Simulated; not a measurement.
Results of a calculation; reference values are marked as such.
Isoelectronic series with 28 electrons, all held in the configuration [Ar] 3d10, which need not be the ground one along the series. Code: a radial shooting solver on a logarithmic mesh with Libxc functionals. Model: scalar-relativistic Kohn-Sham, BLYP, spin-polarised, spherical densities, point nucleus. Total energies (hartree) and mean radii <r> (bohr):

ion    E (hartree)       3d      3p       3s
Tm41+  -12482.2360   0.1935  0.2149   0.2167
Hf44+  -13763.0598   0.1830  0.2033   0.2046
Re47+  -15117.9978   0.1734  0.1928   0.1935
Pt50+  -16549.5816   0.1649  0.1833   0.1833
Tl53+  -18060.6490   0.1571  0.1745   0.1740
Po56+  -19654.3962   0.1499  0.1665   0.1653
Fr59+  -21334.4433   0.1434  0.1591   0.1572
Th62+  -23104.9170   0.1374  0.1522   0.1496
Cm68+  -26936.8570   0.1267  0.1400   0.1358
Es71+  -29010.2484   0.1219  0.1344   0.1295
No74+  -31198.3547   0.1175  0.1292   0.1235
Db77+  -33510.3418   0.1133  0.1244   0.1177
Hs80+  -35957.4199   0.1094  0.1198   0.1122
Rg83+  -38553.5844   0.1058  0.1155   0.1069
Fl86+  -41316.7522   0.1023  0.1114   0.1017
Ts89+  -44270.5897  0.09907  0.1076  0.09670

Estimate the row of Np65+.

Answer. E (hartree) -24970.5572; 3d 0.1318; 3p 0.1459; 3s 0.1425.

Time and hardware: 17 timed runs behind this took 0.14 to 2.7 s of wall time each (median 0.15 s), on one thread of Arm Neoverse V2. The hosts were shared with other jobs.
